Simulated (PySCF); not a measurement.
Ga(H)2(SH) (GaH3S), SMILES [SH][GaH2]. Atoms are numbered in the order given.

```xyz
5

Ga    -0.0029     0.7196     0.0000
H      1.3704     1.4501     0.0000
H     -1.4049     1.3962     0.0000
S      0.0854    -1.4692     0.0000
H     -1.2418    -1.6471     0.0000
```
Charge 0, spin multiplicity 1.

Geometry: ωB97X-D3(BJ)/def2-TZVP.

The numbers are results of r2SCAN/def2-TZVPD (PySCF), not measurements.

ESP charges are fitted to the potential on shells at 1.4 to 2.0 van der Waals radii. Atomic charges (e):

```csv
atom,meta-Löwdin,ESP fit,IAO
Ga1,0.27,0.46,0.44
H2,-0.06,-0.13,-0.13
H3,-0.06,-0.16,-0.13
S4,-0.26,-0.34,-0.29
H5,0.11,0.16,0.11
```
